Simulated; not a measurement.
Total energies of (Me2In-mu-NHMe)2 (C₆H₂₀In₂N₂) from the program at PBE0-D4/def2-TZVP, gas phase (1 Eh = 27.2114 eV = 2625.5 kJ/mol). The reference geometry is relaxed at PBE-D4/def2-SVP.

```json
{"state": "charge 0 singlet", "geometry": "reference", "energy (Eh)": "-730.21914"}
{"state": "charge 1 doublet", "geometry": "reference", "energy (Eh)": "-729.92810"}
{"state": "charge 1 doublet", "geometry": "relaxed at PBE-D4/def2-SVP", "energy (Eh)": "-729.93590"}
{"state": "free In atom (doublet)", "geometry": "–", "energy (Eh)": "-190.11398"}
{"state": "free C atom (triplet)", "geometry": "–", "energy (Eh)": "-37.80537"}
{"state": "free N atom (quartet)", "geometry": "–", "energy (Eh)": "-54.54382"}
{"state": "free H atom (doublet)", "geometry": "–", "energy (Eh)": "-0.50104"}
```

In the def2 sets In takes a core potential; there is no spin–orbit coupling. Single mean-field runs in def2-TZVP are fitted with def2-universal-jkfit.

Work out the vertical ionisation energy to the doublet.

E(charge 1 doublet) − E(charge 0 singlet) = -729.92810 − (-730.21914) = 0.29104 Eh = 7.92 eV. For comparison, −ε of the highest occupied level is 6.49 eV at this level, 1.43 eV less.

How much does the charge 1 doublet relax, and what is the adiabatic ionisation energy?

Relaxation: -729.92810 − (-729.93590) = 0.00780 Eh = 0.21 eV. Adiabatic ionisation energy: 0.28324 Eh = 7.71 eV, without zero-point energy. 

What is the binding energy per atom against free atoms?

Atoms: 2 × (-190.11398) + 6 × (-37.80537) + 2 × (-54.54382) + 20 × (-0.50104) = -726.16862 Eh. Binding: -726.16862 − (-730.21914) = 4.05052 Eh = 110.22 eV, or 3.67 eV for each of 30 atoms (no zero-point energy, no counterpoise term).

Run times: 3 timed runs behind this (PBE0-D4/def2-TZVP single point; inputs of 30 atoms) took 10 to 18 s of wall time each, on one NVIDIA H100 GPU, with 2 threads of AMD EPYC 7R13. Launch command: `dft run in.yaml --threads 2 --pin off --events-out ev --progress --plain --max-ram 32768MiB --backend cuda --devices 0, --max-vram 18GiB`. The hosts and some GPUs were shared, and the program was a development build.
